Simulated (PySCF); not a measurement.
Someone meant to run PySCF with DF-MP2/def2-SVP on C2H2BCl (SMILES C#CBCl), singlet, geometry from GFN2-xTB.

Input for PySCF:
```python
from pyscf import gto, scf, mp

mol = gto.M(
    atom='''
B    -0.563618   -0.360625   -0.410419
C    -0.456169    1.142120   -0.412064
C    -0.357270    2.343566   -0.403455
H    -0.277559    3.392598   -0.401010
Cl    0.551577   -1.269949    0.492061
H    -1.400526   -0.914456   -1.018823
''',
    basis='def2-svp',
    charge=0,
    spin=0,
    verbose=3,
)

mf = scf.RHF(mol)
mf = mf.density_fit(auxbasis='def2-universal-jkfit')
mf.kernel()

pt = mf.MP2(frozen=8)
pt.kernel()
print('E(MP2) = %.10f' % pt.e_tot)
```

The log (banner, timings and long lists left out):

```
converged SCF energy = -560.840775033596
E(DFRMP2) = -561.318077001846  E_corr = -0.477301968250318
E(SCS-DFRMP2) = -561.308233048771  E_corr = -0.467458015175473
E(MP2) = -561.3180770018
```

What went wrong, and how is it mended?

frozen was passed through mf.MP2(...) on a density-fitted mean field. The run ends without an error, but with the wrong result: -561.31808 Eh against -561.30057 Eh for the correct input (-10.99 kcal/mol). Signs: MP2 correlation energy -0.4773 Eh in place of -0.4598 Eh. Mend: mp.MP2(mf, frozen=8).
```diff
-pt = mf.MP2(frozen=8)
+pt = mp.MP2(mf, frozen=8)
 pt.kernel()
```
